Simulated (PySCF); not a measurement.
## A series of derivatives of C=C[SiH](N)F

Parent skeleton `[CH2:1]=[CH:2][SiH:3]([NH2:4])[F:5]`; one hydrogen on atom 2 is replaced by X. Hydrogens on one atom are averaged.

Method: structure optimised with GFN2-xTB, GIAO PBE0/pcSseg-1 shieldings, in PySCF 2.14.0 with density-fitted response routines (one computed conformer, no solvent, non-relativistic Hamiltonian, equivalent nuclei averaged).

δ = σ(ref) − σ, references computed at the same level: 13C (σ = 186.93 ppm), 29Si (σ = 349.16 ppm), 1H (σ = 31.72 ppm) against TMS; 15N (σ = 267.73 ppm) against NH3; CFCl3 for 19F (σ = 170.95 ppm).

Known members:
```json
{"X": "vinyl", "C1": "140.2", "C2": "152.5", "Si3": "-14.7", "N4": "28.0", "F5": "-192.5", "H(C1)": "6.14", "H(Si3)": "5.68"}
{"X": "CH2CF3", "C1": "144.8", "C2": "145.6", "Si3": "-15.9", "N4": "27.2", "F5": "-180.9", "H(C1)": "6.49", "H(Si3)": "5.38"}
{"X": "CF3", "C1": "140.5", "C2": "144.0", "Si3": "-17.9", "N4": "28.3", "F5": "-191.8", "H(C1)": "6.67", "H(Si3)": "5.57"}
{"X": "CH2SiH3", "C1": "134.4", "C2": "152.9", "Si3": "-18.2", "N4": "16.6", "F5": "-189.0", "H(C1)": "5.96", "H(Si3)": "5.53"}
{"X": "N=CH2", "C1": "107.4", "C2": "166.4", "Si3": "-18.2", "N4": "27.1", "F5": "-174.4", "H(C1)": "4.74", "H(Si3)": "5.28"}
```

Four more derivatives gave (δ, ppm):
```json
{"compound": "1", "C1": "93.5", "C2": "154.4", "Si3": "-14.8", "N4": "17.4", "F5": "-189.2", "H(C1)": "4.02", "H(Si3)": "5.44"}
{"compound": "2", "C1": "139.8", "C2": "150.9", "Si3": "-16.7", "N4": "29.8", "F5": "-191.7", "H(C1)": "6.33", "H(Si3)": "5.66"}
{"compound": "3", "C1": "116.6", "C2": "150.1", "Si3": "-23.1", "N4": "27.5", "F5": "-187.7", "H(C1)": "5.74", "H(Si3)": "5.76"}
{"compound": "4", "C1": "130.5", "C2": "161.0", "Si3": "-13.1", "N4": "24.6", "F5": "-181.8", "H(C1)": "6.30", "H(Si3)": "5.31"}
```

Q: Their substituents are CH2NH2, CHF2, N-pyrrolidinyl, N-pyrrolyl. Which is which?

A: 1: X = N-pyrrolidinyl (C=C(N1CCCC1)[Si@H](N)F); 2: X = CHF2 (C=C(C(F)F)[Si@H](N)F); 3: X = N-pyrrolyl (C=C(n1cccc1)[Si@@H](N)F); 4: X = CH2NH2 (C=C(CN)[Si@H](N)F).

Unscaled 19F shifts against computed CFCl3 carry errors that often reach 10 to 50 ppm. Experimental scales use liquid or dissolved standards, which lie at an offset from isolated NH3 (liquid NH3: subtract about 20 ppm).

Timing: 9 timed runs behind this (PBE0/pcSseg-1 NMR shielding; inputs of 14 to 23 atoms) took 38 to 70 s of wall time each (median 50 s), on one thread of Arm Neoverse N1 or Arm Neoverse V2. The hosts were shared, so the times are rough.
